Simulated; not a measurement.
No II, 101 electrons, occupied as [Rn] 5f14 7s1.

Calculated with a radial shooting solver on a logarithmic mesh with Libxc functionals: scalar-relativistic Kohn-Sham, LDA (Slater exchange, Perdew-Wang correlation), spin-polarised, spherical densities, point nucleus; open shells are filled with parallel spins first (spin-orbit coupling, left out, can overturn this in heavy ions).

Energy parts (hartree):
| part | energy |
|---|---|
| total | -36574.6172 |
| kinetic | 45505.3473 |
| electron-nucleus | -94910.8729 |
| Hartree | 13385.6340 |
| exchange-correlation | -554.7256 |

Orbitals (lengths in bohr, moments of r in powers of bohr; <r^-3> diverges for s and p1/2; r(max) is where P^2 peaks):
orbital  occ.  eigenvalue (hartree)    r(max)  <r^-3>
1s up       1             -5526.096  0.006602       -
1s down     1             -5526.095  0.006602       -
2s up       1             -1076.815   0.04074       -
2s down     1             -1076.814   0.04074       -
2p up       3             -854.6290   0.03614   74790
2p down     3             -854.6289   0.03614   74790
3s up       1             -280.5195    0.1164       -
3s down     1             -280.5195    0.1164       -
3p up       3             -220.3558    0.1222   18910
3p down     3             -220.3558    0.1222   18910
3d up       5             -176.9142    0.1004    1885
3d down     5             -176.9142    0.1004    1885
4s up       1             -75.62135    0.2581       -
4s down     1             -75.62122    0.2581       -
4p up       3             -56.09425    0.2817    5248
4p down     3             -56.09409    0.2817    5248
4d up       5             -39.55044    0.2841   486.0
4d down     5             -39.55026    0.2841   486.0
4f up       7             -23.02183    0.2419   112.7
4f down     7             -23.02171    0.2419   112.7
5s up       1             -17.68346    0.5224       -
5s down     1             -17.68344    0.5224       -
5p up       3             -11.36874    0.5882    1387
5p down     3             -11.36871    0.5882    1387
5d up       5              -5.64388    0.6544   108.1
5d down     5              -5.64369    0.6544   108.1
6s up       1              -2.62621     1.093       -
6s down     1              -2.62481     1.093       -
6p up       3              -1.21358     1.352   195.4
6p down     3              -1.20845     1.351   197.1
5f up       7              -0.47951    0.7856   13.14
5f down     7              -0.47773    0.7854   13.20
7s up       1              -0.38284     2.915       -
7s down     0              -0.35510     2.894       -

The highest occupied level is 7s up at -10.418 eV. The density falls to 0.001 e/bohr^3 at r = 4.27 bohr. Summed over all electrons, <r^2> = 64.52 bohr^2, which gives a Langevin (diamagnetic) susceptibility term of -51.1 x 10^-6 cm^3/mol.

Timing: the run behind this needed 0.42 s (wall time) on one thread (processor not recorded).
